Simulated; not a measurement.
Results of a calculation; reference values are marked as such.
Task: Neutral americium, [Rn] 5f7 7s2. Code: a radial shooting solver on a logarithmic mesh with Libxc functionals. Model: non-relativistic Kohn-Sham, r2SCAN, spin-polarised, spherical densities, point nucleus; meta-GGA in the generalised Kohn-Sham scheme. Every spin shell is full or empty, so the densities are truly spherical. Functionals are evaluated on that one density, not self-consistently. Rank these exchange functionals by their error against the exact value of the orbitals, and give that value: LDA, B88, PW91, OPTX, AM05, G96, APBE, revTPSS.

Result: Exact: -454.834 hartree. From best to worst, with 100 (|E| - |E exact|)/|E exact| (equal figures are ties): PW91 +0.04, B88 +0.05, APBE +0.21, G96 +0.47, revTPSS -0.89, OPTX +2.09, AM05 -3.36, LDA -3.52.

The calculation behind this took 1.2 s of wall time on one thread (processor not recorded).
